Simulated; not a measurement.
Gas-phase electronic energies from the program, PBE0-D4/def2-TZVP geometries. CCSD(T)/CBS is the MP2 limit (def2-TZVPP, def2-QZVPP) plus CCSD(T) − MP2 in def2-TZVPP, frozen cores. Elements past krypton have def2 core potentials. For W outer-core shells are correlated without core-valence functions, which leaves a few kJ/mol of doubt a bond. Each species was taken in one conformer, which may not be the lowest.

Reaction (redistribution): `CO[SiH](N)N` + `[NH2][W](=[S])(=[S])[Cl]` → `N[SiH](N)Cl` + `C[O][W]([NH2])(=[S])=[S]`

| level | ΔE (kJ/mol) |
| --- | --- |
| HF/def2-TZVPP | 16.7 |
| SCS-MP2/def2-QZVPP | 33.0 |

**Question.** What does CCSD(T)/CBS give? (An estimate is asked.)

**Answer.** Computed: +22.6 kJ/mol. The listed levels differ from it by -5.9, 10.4 kJ/mol.

Largest T1 diagnostic among the species: 0.022, so the coupled-cluster value is less sure than usual.

In def2-TZVPP, CCSD(T) changes the Hartree–Fock value by +6.1 kJ/mol (the triples alone add +1.0 kJ/mol) and MP2 changes it by +19.2 kJ/mol. From PBE to PBE0 (25 % exact exchange), in def2-TZVPP and without D4, ΔE moves by +3.8 kJ/mol.

CCSD(T)/CBS has its own doubt, a few kJ/mol and more with outer-core shells, so smaller differences from it don't rank the levels.

Wall-clock times of runs on species here: CCSD(T)/def2-TZVPP single point (4 runs), 23 s to 10 min each. They ran on 2 to 8 threads of various AMD EPYC and Arm Neoverse processors (where recorded), plus one NVIDIA H100 GPU for one of the runs. Some shared hosts and GPUs; development build.
